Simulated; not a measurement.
Fr28+, configuration [Kr] 4d10 4f13.

All-electron calculation, non-relativistic Kohn-Sham, PBE, spin-polarised, spherical densities, point nucleus; open shells are filled with parallel spins first (spin-orbit coupling, left out, can overturn this in heavy ions); relativity is left out, which matters for an element this heavy. Program: a radial shooting solver on a logarithmic mesh with Libxc functionals.

Energy parts (eV):
| part | energy |
|---|---|
| total | -602368.84 |
| kinetic | 602269.30 |
| electron-nucleus | -1383236.74 |
| Hartree | 188629.61 |
| exchange-correlation | -10031.01 |

Orbitals (lengths in bohr, moments of r in powers of bohr):
orbital  occ.  eigenvalue (eV)      <r>       <r^4>  <1/r>      <r^2>
1s down     1        -90196.31  0.01739   4.108e-07  86.45  0.0004039
1s up       1        -90196.31  0.01739   4.108e-07  86.45  0.0004039
2s up       1        -16077.80  0.07292  0.00006485  20.45   0.006228
2s down     1        -16077.72  0.07292  0.00006484  20.45   0.006228
2p up       3        -15550.53  0.06153  0.00004033  20.49   0.004579
2p down     3        -15550.49  0.06153  0.00004032  20.49   0.004579
3s up       1        -4522.102   0.1822    0.002115  8.017    0.03779
3s down     1        -4520.672   0.1822    0.002114  8.019    0.03778
3p up       3        -4267.798   0.1730    0.001845  7.979    0.03456
3p down     3        -4266.509   0.1730    0.001844  7.980    0.03455
3d up       5        -3793.704   0.1502    0.001191  7.923    0.02629
3d down     5        -3792.792   0.1502    0.001190  7.924    0.02627
4s up       1        -1629.557   0.3878     0.04015  3.640     0.1688
4s down     1        -1628.076   0.3879     0.04019  3.638     0.1689
4p up       3        -1514.192   0.3874     0.04132  3.566     0.1696
4p down     3        -1512.706   0.3875     0.04136  3.565     0.1697
4d up       5        -1300.444   0.3836     0.04278  3.422     0.1685
4d down     5        -1298.915   0.3837     0.04286  3.420     0.1686
4f up       7        -1008.049   0.3686     0.04197  3.194     0.1573
4f down     6        -1006.321   0.3689     0.04212  3.192     0.1576

The highest occupied level is 4f down at -1006.3 eV. Summed over all electrons, <r^2> = 5.674 bohr^2, which gives a Langevin (diamagnetic) susceptibility term of -4.49 x 10^-6 cm^3/mol. Spin moment in Bohr magnetons: 1. For comparison, the ionisation energy in NIST's Atomic Spectra Database is 980 eV (theoretical). In exact Kohn-Sham theory the highest level is minus the ionisation energy, but local and semilocal functionals leave it too shallow, through self-interaction and a potential that decays too fast; potentials with the right tail come closer. The electron density at the nucleus is 4.738e+05 e/bohr^3. The density falls to 0.001 e/bohr^3 at r = 1.21 bohr. Virial ratio -V/T = 2.00017.

The run behind this needed 0.12 s of wall time on one thread (processor not recorded).
